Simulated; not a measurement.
W(CO)6 (WC₆O₆). The state is a singlet with charge 0. Geometry r2SCAN-D4/def2-SVP, basis def2-TZVP.

| atom | x (Å) | y (Å) | z (Å) |
| --- | --- | --- | --- |
| W1 | 0.000 | 0.000 | 0.000 |
| C2 | -1.758 | -0.282 | -1.064 |
| O3 | -2.732 | -0.438 | -1.653 |
| C4 | 1.758 | 0.283 | 1.064 |
| O5 | 2.731 | 0.440 | 1.654 |
| C6 | -0.653 | -1.345 | 1.438 |
| O7 | -1.013 | -2.090 | 2.235 |
| C8 | 0.654 | 1.345 | -1.438 |
| O9 | 1.016 | 2.089 | -2.234 |
| C10 | -0.886 | 1.554 | 1.051 |
| O11 | -1.377 | 2.414 | 1.632 |
| C12 | 0.885 | -1.554 | -1.051 |
| O13 | 1.374 | -2.415 | -1.634 |

```json
{"run": "A", "HOMO (eV)": "-6.57", "LUMO (eV)": "-2.83"}
{"run": "B", "HOMO (eV)": "-6.29", "LUMO (eV)": "-2.80"}
{"run": "C", "HOMO (eV)": "-6.39", "LUMO (eV)": "-2.92"}
{"run": "D", "HOMO (eV)": "-7.22", "LUMO (eV)": "-2.07"}
{"run": "E", "HOMO (eV)": "-8.89", "LUMO (eV)": "0.06"}
```

In the def2 sets W takes a core potential; there is no spin–orbit coupling.

Task: The runs used PBE, PBE0, r2SCAN, revPBE, ωB97X-V. Estimate which is which.

Result: A r2SCAN (0 % exact exchange); B revPBE (0 % exact exchange); C PBE (0 % exact exchange); D PBE0 (25 % exact exchange); E ωB97X-V (range-separated). Exact exchange lowers occupied and raises empty levels; among semilocal functionals meta-GGAs tend to open the gap a little, and such runs are hard to tell apart. The gap grows from 3.47 eV (PBE) to 8.94 eV (ωB97X-V).

Timing: 5 timed runs behind this (inputs of 13 atoms) took 6.5 to 22 s of wall time each (median 13 s), on 4 threads of Intel Xeon 6975P-C. Among them: r2SCAN-D4/def2-TZVP single point, 13 s; wB97X-V/def2-TZVP single point, 22 s. Launch command: `dft run in.yaml --threads 4 --pin off --events-out ev --progress --plain --max-ram 9574MiB`. This isn't a like-for-like benchmark. The hosts were shared, so the times are rough. The program was a development build.
